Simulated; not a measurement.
Consider the formal exchange of groups at the Se–C bond: `CC([SiH3])[SeH]` + `[Cl][GaH][Cl]` → `[Cl][Ga]([Cl])[SeH]` + `CC[SiH3]`.

Program: an electronic-structure code. Geometries: PBE0-D4/def2-TZVP. ΔE: electronic, gas phase. CCSD(T)/CBS is the MP2 limit (def2-TZVPP, def2-QZVPP) plus CCSD(T) − MP2 in def2-TZVPP, frozen cores. Functionals use def2-TZVPP. B3LYP here is the variant with VWN-RPA as its local correlation; programs differ in this. HSE06 is defined as in plane-wave codes. For Ga, Se outer-core shells are correlated without core-valence functions, which leaves a few kJ/mol of doubt a bond. Scalar relativity is left out up to krypton. Each species was taken in one conformer, which may not be the lowest.

| level | ΔE (kcal/mol) | difference from CCSD(T)/CBS |
| --- | --- | --- |
| BLYP-D4 | -33.5 | 0.3 |
| B97M-V | -33.5 | 0.3 |
| PBE0-D4 | -34.8 | -1.0 |
| r2SCANh-D4 | -35.4 | -1.6 |
| r2SCAN0-D4 | -35.8 | -2.0 |
| ωB97X-V | -33.7 | 0.1 |
| B2PLYP | -35.1 | -1.3 |
| revPBE | -35.1 | -1.3 |
| BLYP | -35.1 | -1.3 |
| B3LYP | -35.7 | -1.9 |
| HSE06 | -35.4 | -1.6 |
| CAM-B3LYP | -34.9 | -1.1 |
| HF/def2-SVP | -38.2 | -4.4 |
| HF/def2-TZVPP | -37.4 | -3.6 |
| MP2/def2-TZVPP | -34.0 | -0.2 |
| SCS-MP2/def2-QZVPP | -33.5 | 0.3 |
| CCSD(T)/CBS | -33.8 | 0 |

Largest T1 diagnostic among the species: 0.011.

From BLYP to BHLYP (50 % exact exchange), in def2-TZVPP and without D4, ΔE moves by −1.3 kcal/mol. The D4 term adds +1.1 kcal/mol with B3LYP and +0.5 kcal/mol with PBE0; it sums over pairs of atoms, weighted by their polarisabilities, and B3LYP, whose exchange is more repulsive, gets the larger term. At CCSD(T), def2-SVP lies −2.2 kcal/mol from the extrapolated value and def2-TZVPP −0.0 kcal/mol.

CCSD(T)/CBS has its own doubt, a few kJ/mol and more with outer-core shells, so smaller differences from it don't rank the levels.

Wall-clock times of runs on species here (4 to 12 atoms): BLYP-D4/def2-TZVPP single point (4 runs), 1.6 to 2.3 s each; CCSD(T)/def2-SVP single point (4 runs), 1.9 to 7 s each; r2SCANh-D4/def2-TZVPP single point (4 runs), 5.5 to 7.5 s each; B97M-V/def2-TZVPP single point (4 runs), 6.5 to 9.5 s each; PBE0-D4/def2-TZVP relaxation (4 runs), 15 to 29 s each; PBE0-D4/def2-TZVP vibrational analysis (4 runs), 53 s to 2.6 min each. They ran on 2 to 4 threads of Arm Neoverse V2 (where recorded). Some hosts were shared, and the program was a development build.
